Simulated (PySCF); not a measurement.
Species: `COc1cccc(SC)c1`. The columns A, B, C and D hold Mulliken, IAO, Hirshfeld and ESP-fitted charges (e) of one PBE0/pcSseg-1 density (PySCF), in a shuffled order. Coordinates in Å (GFN2-xTB); the density's dipole moment is (-0.65, 0.32, 0.16) D.

```json
{"atom": "C1", "x": "3.304", "y": "1.135", "z": "-0.005", "A": "-0.208", "B": "-0.032", "C": "-0.041", "D": "-0.097"}
{"atom": "O2", "x": "2.839", "y": "-0.191", "z": "-0.069", "A": "-0.326", "B": "-0.107", "C": "-0.491", "D": "-0.350"}
{"atom": "C3", "x": "1.496", "y": "-0.411", "z": "-0.074", "A": "+0.212", "B": "+0.077", "C": "+0.235", "D": "+0.494"}
{"atom": "C4", "x": "1.099", "y": "-1.748", "z": "-0.165", "A": "-0.198", "B": "-0.078", "C": "-0.089", "D": "-0.342"}
{"atom": "C5", "x": "-0.241", "y": "-2.067", "z": "-0.183", "A": "-0.134", "B": "-0.047", "C": "-0.059", "D": "-0.204"}
{"atom": "C6", "x": "-1.213", "y": "-1.080", "z": "-0.110", "A": "-0.205", "B": "-0.081", "C": "-0.018", "D": "-0.079"}
{"atom": "C7", "x": "-0.819", "y": "0.244", "z": "-0.010", "A": "-0.087", "B": "-0.018", "C": "-0.344", "D": "+0.070"}
{"atom": "S8", "x": "-1.945", "y": "1.604", "z": "0.099", "A": "+0.148", "B": "+0.014", "C": "+0.076", "D": "-0.150"}
{"atom": "C9", "x": "-3.574", "y": "0.814", "z": "0.229", "A": "-0.507", "B": "-0.115", "C": "-0.401", "D": "-0.400"}
{"atom": "C10", "x": "0.532", "y": "0.582", "z": "0.006", "A": "-0.238", "B": "-0.093", "C": "-0.055", "D": "-0.400"}
{"atom": "H11", "x": "4.391", "y": "1.067", "z": "-0.026", "A": "+0.166", "B": "+0.057", "C": "+0.134", "D": "+0.121"}
{"atom": "H12", "x": "2.961", "y": "1.721", "z": "-0.863", "A": "+0.136", "B": "+0.045", "C": "+0.112", "D": "+0.086"}
{"atom": "H13", "x": "2.990", "y": "1.627", "z": "0.921", "A": "+0.135", "B": "+0.045", "C": "+0.112", "D": "+0.086"}
{"atom": "H14", "x": "1.860", "y": "-2.509", "z": "-0.221", "A": "+0.163", "B": "+0.048", "C": "+0.093", "D": "+0.178"}
{"atom": "H15", "x": "-0.544", "y": "-3.100", "z": "-0.258", "A": "+0.156", "B": "+0.052", "C": "+0.089", "D": "+0.173"}
{"atom": "H16", "x": "-2.253", "y": "-1.358", "z": "-0.132", "A": "+0.146", "B": "+0.042", "C": "+0.077", "D": "+0.117"}
{"atom": "H17", "x": "-3.588", "y": "0.141", "z": "1.081", "A": "+0.159", "B": "+0.048", "C": "+0.159", "D": "+0.145"}
{"atom": "H18", "x": "-3.812", "y": "0.291", "z": "-0.693", "A": "+0.157", "B": "+0.047", "C": "+0.159", "D": "+0.150"}
{"atom": "H19", "x": "-4.281", "y": "1.623", "z": "0.385", "A": "+0.173", "B": "+0.057", "C": "+0.162", "D": "+0.204"}
{"atom": "H20", "x": "0.793", "y": "1.625", "z": "0.085", "A": "+0.152", "B": "+0.039", "C": "+0.091", "D": "+0.200"}
```

Task: Which column most likely holds the ESP-fitted charges?

Result: D. Σ q r misses the density's dipole by 0.06 D (D), 0.88 D (B), 1.38 D (C), 1.55 D (A). Charges fitted to the outside potential are the only set here that is tied to the molecule's multipoles.

Task: And the Hirshfeld charges?

Result: B. The mean sizes are 0.057 e (B), 0.150 e (C), 0.190 e (A), 0.202 e (D), and Hirshfeld charges are commonly the smallest of these schemes.

As computed, A = IAO, B = Hirshfeld, C = Mulliken, D = ESP-fitted. Hydrogens on carbon: IAO +0.14 to +0.17, Hirshfeld +0.04 to +0.06, Mulliken +0.08 to +0.16, ESP-fitted +0.09 to +0.20 e.

The IAO scheme counts the electrons in orthogonalised intrinsic atomic orbitals, a minimal basis polarised so that it spans the occupied orbitals exactly. The ESP scheme fits charges at the nuclei, held to the total charge, to the electrostatic potential on points at 1.4 to 2.0 times the van der Waals radii.

Geometry: GFN2-xTB, one conformer, isolated molecule.

These values come from a run that also computed NMR shieldings. On one thread of an Arm Neoverse V1, shared host with 32 logical CPUs at a one-minute load of 20, this took 48 s wall and 1.1 GiB of memory at its peak.

Conformer computed: `[CH3:1][O:2][c:3]1[cH:4][cH:5][cH:6][c:7]([S:8][CH3:9])[cH:10]1`: C1–O2–C3–C4 179°, C6–C7–S8–C9 6°.
